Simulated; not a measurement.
Consider the redistribution: `CBC[SiH2]O` + `C=C=[C](F)[SnH3]` → `C=C=C(F)BC` + `O[SiH2][CH2][SnH3]`.

Program: an electronic-structure code. Geometries: PBE0-D4/def2-TZVP. ΔE: electronic, gas phase. CCSD(T)/CBS is the MP2 limit (def2-TZVPP, def2-QZVPP) plus CCSD(T) − MP2 in def2-TZVPP, frozen cores. DFT in def2-TZVPP. def2 core potentials past Kr. For Sn outer-core shells are correlated without core-valence functions, which leaves a few kJ/mol of doubt a bond. One conformer a species, not always the lowest.

`CBC[SiH2]O`:

```xyz
14

C    -0.483   -1.416   -1.657
B    -0.262   -1.285   -0.119
C     0.734   -0.286    0.513
Si   -0.089    1.358    0.840
O     1.074    2.329    1.497
H    -1.545   -1.294   -1.903
H    -0.247   -2.444   -1.963
H     0.103   -0.732   -2.273
H    -0.933   -1.970    0.608
H     1.574   -0.036   -0.146
H     1.109   -0.598    1.494
H    -0.611    1.949   -0.425
H    -1.237    1.212    1.777
H     0.814    3.213    1.758
```

`C=C=[C](F)[SnH3]`:

Cartesian coordinates in Å:
```
C -1.632 0.478 -1.553
C -1.062 0.369 -0.388
C -0.410 0.225 0.727
F -0.978 0.554 1.915
Sn 1.590 -0.530 0.834
H -1.555 1.390 -2.137
H -2.213 -0.337 -1.976
H 2.585 0.655 1.550
H 2.083 -0.862 -0.760
H 1.592 -1.943 1.787
```

`C=C=C(F)BC`:

Cartesian coordinates in Å:
```
C 1.898 -0.627 -2.026
C 1.318 -0.333 -0.906
C 0.668 -0.033 0.198
F 1.382 0.131 1.342
B -0.859 0.132 0.229
C -1.644 0.491 1.521
H 2.246 0.150 -2.700
H 2.056 -1.660 -2.323
H -1.423 -0.025 -0.816
H -2.444 -0.239 1.690
H -2.165 1.445 1.368
H -1.035 0.568 2.422
```

`O[SiH2][CH2][SnH3]`:

```xyz
12

O     0.439   -0.481    2.159
Si    1.258   -0.587    0.730
C     0.099   -0.733   -0.716
Sn   -1.246    0.935   -0.876
H    -0.126    0.283    2.285
H     2.116    0.615    0.517
H     2.118   -1.787    0.876
H     0.663   -0.786   -1.652
H    -0.503   -1.641   -0.634
H    -1.489    1.607    0.684
H    -0.572    2.138   -1.881
H    -2.758    0.438   -1.492
```

Q: Is it downhill or uphill in electronic energy at CCSD(T)/CBS, and by how much? (Estimate.)

A: the program gave: Downhill: ΔE = -7.0 kcal/mol.

Q: What do these levels give: PBE0-D4, B2PLYP, r2SCAN, HF/def2-TZVPP, HF/def2-QZVPP, CCSD/CBS(def2)? (Estimate.)

A: The calculation gave: PBE0-D4 -6.6, B2PLYP -6.5, r2SCAN -6.7, HF/def2-TZVPP -6.6, HF/def2-QZVPP -6.6, CCSD/CBS(def2) -6.9 kcal/mol.

Largest T1 diagnostic among the species: 0.014.

Wall-clock times of runs on species here (10 to 14 atoms): PBE0-D4/def2-TZVPP single point (4 runs), 1.2 to 4.8 s each; MP2/def2-QZVPP single point (4 runs), 9 to 33 s each; PBE0-D4/def2-TZVP relaxation (4 runs), 42 s to 2.4 min each; CCSD(T)/def2-TZVPP single point (4 runs), 67 s to 3.8 min each; PBE0-D4/def2-TZVP vibrational analysis, 3 min. They ran on 4 threads of various AMD EPYC and Intel Xeon processors. The hosts were shared, so the times are rough. The program was a development build.
